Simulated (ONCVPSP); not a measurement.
PBEsol ONCV dataset for Md, scalar-relativistic all-electron reference.

ONCVPSP 4.0.1 input, shortened (lines: element, Z, core and valence counts, functional; n l f; lmax; l rc ep ncon nbas qcut; lloc lpopt rc5 dvloc0; l nproj debl; icmod fcfact rcfact), PBEsol, scalar-relativistic:

```
  Md 101.00   13    4  -116133      upf
    1    0    2.00
    2    0    2.00
    2    1    6.00
    3    0    2.00
    3    1    6.00
    3    2   10.00
    4    0    2.00
    4    1    6.00
    4    2   10.00
    4    3   14.00
    5    0    2.00
    5    1    6.00
    5    2   10.00
    5    3   13.00
    6    0    2.00
    6    1    6.00
    7    0    1.00
    3
    0    2.00    0.00    4    8    7.10
    1    1.70    0.00    4    7    6.40
    2    2.00    0.33    3    7    5.30
    3    1.00    0.00    3    6   12.20
    4    3    1.00   -1.00
    0    2    3.00
    1    1    1.80
    2    2    3.10
    3    1    1.90
    3    5.50    1.45
```

In the d channel the program set the typed energies aside and used 0.050, 3.150 Ha.

Calculated quality:

- Cutoffs needed: 77 Ha and 169 Ha (the cutoffs (Ha) at which the residual kinetic energy of the hardest occupied pseudo-wave falls to 1 and 0.1 mHa per electron)
- Ghost test: ghosts flagged at negative energy: s at -179.6 eV, p at -88.5 eV; GHOST(+) flagged for d at 139.5 eV; a true bound ghost makes a file unfit for plane-wave use
- Largest excitation error: -23 meV (all-electron minus pseudo) for 5f12 6s2 6p6 7s0, out of 4 test configurations
- rms error of d²Exc/dni dnj: 3.90 mHa without and 1.29 mHa with the model core

Generation and tests took about 5.7 s on one core of a shared server CPU.
